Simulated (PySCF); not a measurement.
CH₄Mg. Atoms are numbered in the order given.

```xyz
6

Mg     0.0000     0.0000    -0.8347
H      0.0000     0.0000    -2.5548
C      0.0000     0.0000     1.2605
H      0.8860     0.5115     1.6693
H      0.0000    -1.0231     1.6693
H     -0.8860     0.5115     1.6693
```
Charge 0, spin multiplicity 1.

Geometry: PBE-D3(BJ)/def2-TZVP.

Calculation: PySCF with B3LYP/def2-TZVPD.

Mulliken values depend strongly on the basis, most of all with diffuse functions as here. ESP charges are fitted to the potential on shells at 1.4 to 2.0 van der Waals radii. Atomic charges (e):

```json
[
 {"atom": "Mg1", "meta-Löwdin": "1.13", "IAO": "1.24", "Mulliken": "0.39", "ESP fit": "0.81"},
 {"atom": "H2", "meta-Löwdin": "-0.51", "IAO": "-0.57", "Mulliken": "-0.15", "ESP fit": "-0.43"},
 {"atom": "C3", "meta-Löwdin": "-0.92", "IAO": "-1.06", "Mulliken": "-0.90", "ESP fit": "-0.70"},
 {"atom": "H4", "meta-Löwdin": "0.10", "IAO": "0.13", "Mulliken": "0.22", "ESP fit": "0.11"},
 {"atom": "H5", "meta-Löwdin": "0.10", "IAO": "0.13", "Mulliken": "0.22", "ESP fit": "0.11"},
 {"atom": "H6", "meta-Löwdin": "0.10", "IAO": "0.13", "Mulliken": "0.22", "ESP fit": "0.11"}
]
```
